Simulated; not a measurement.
```xyz
16

C    -0.770   -0.510   -1.071
C     0.136   -0.173    0.103
C     0.656    1.253    0.009
C     1.290   -1.158    0.186
O    -0.594   -0.333    1.328
Ge   -2.001    0.285    2.175
Cl   -2.855    1.819    0.801
H    -1.163   -1.523   -0.964
H    -0.208   -0.458   -2.007
H    -1.605    0.188   -1.133
H     1.272    1.370   -0.885
H     1.271    1.488    0.881
H    -0.167    1.966   -0.046
H     0.913   -2.177    0.289
H     1.919   -0.934    1.050
H     1.906   -1.104   -0.715
```

The species carries charge 0 and has multiplicity 1.

Problem. List the CAM-B3LYP/def2-TZVPP orbital energies in eV. (An estimate is asked.)

Solution. The calculation gave: Occupied: -10853.09, -2763.73, -1357.22, -1208.22, -1208.18, -1208.14, -522.68, -280.62, -278.48, -278.48, -278.47, -258.50, -197.52, -197.45, -197.41, -172.02, -122.40, -122.29, -122.16, -35.98, -35.90, -35.87, -35.79, -35.70, -29.66, -24.03, -23.80, -21.15, -21.11, -18.19, -15.64, -14.50, -14.40, -13.92, -12.91, -12.80, -12.35, -11.87, -11.55, -11.53, -10.67, -10.54, -9.87, -9.68, -9.04. Lowest empty: -1.11, 1.34, 1.68, 2.29, 3.23, 3.36, 3.45, 3.81.
